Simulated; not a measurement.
Results at the PBE0-D4/def2-TZVP geometry: size of the dipole moment (B3LYP/def2-TZVPP) 0.42 D; LUMO energy (B3LYP/def2-TZVPP) 0.29 eV; HOMO energy (PBE0/def2-TZVPP) -6.96 eV.

Each molecule was computed in one conformer, which needn't be the lowest.

Question: Which molecule gave them?
A. `CCS[SiH2]C`
B. `CB(O)SCO`
C. `CCSB(O)O`
D. `FC(F)(F)S`

Answer: C. The others give `CCS[SiH2]C`: 0.86, -0.02, -6.75; `FC(F)(F)S`: 1.47, -0.68, -8.22; `CB(O)SCO`: 0.88, 0.06, -7.45.

B3LYP here is the variant with VWN-RPA as its local correlation; programs differ in this.

Wall time of a run on species here: PBE0-D4/def2-TZVP vibrational analysis, 49 s. It ran on 2 threads (processor not recorded). Development build of the program.
